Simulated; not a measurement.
Reactions of C₂H₆BNO (`CC(=N)BO`).

Calculated with an electronic-structure code (gas phase, PBE0-D4/def2-TZVP geometries, no zero-point term in ΔE). CCSD(T)/CBS is the MP2 limit (def2-TZVPP, def2-QZVPP) plus CCSD(T) − MP2 in def2-TZVPP, frozen cores. This one scheme is used for every species. DFT in def2-TZVPP. Elements past krypton have def2 core potentials. For Sb outer-core shells are correlated without core-valence functions, which leaves a few kJ/mol of doubt a bond. One conformer a species, not always the lowest.

```csv
reaction,PBE0-D4 (eV),B2PLYP (eV),ωB97M-V (eV)
`CC(=N)BO` + `C=CS` → `C=CSBO` + `CC=N`,-0.70,-0.67,-0.64
`CC(=N)BO` + `C/N=C/O` → `BC(C)=N` + `CN=C(O)O`,1.81,1.93,1.89
`CC(=N)BO` + H–F → `CC(=N)F` + `BO`,0.28,0.26,0.25
`CC(=N)BO` + ethanol → `CCOBO` + `CC=N`,-1.40,-1.46,-1.43
`CC(=N)BO` + stibine → `O[BH][SbH2]` + `CC=N`,0.02,0.06,0.08
```

Task: Give the CCSD(T)/CBS values in the same order. (Best estimate.)

Result: Computed: -0.65, 1.94, 0.42, -1.40, 0.02 eV.

Largest T1 diagnostic: 0.015, for `BC(C)=N`.

Wall-clock times of runs on species here: CCSD(T)/def2-TZVPP single point (14 runs), 0.25 s to 2.7 min each. They ran on 2 to 4 threads of various Arm Neoverse and Intel Xeon processors (where recorded). Some shared hosts; development build.
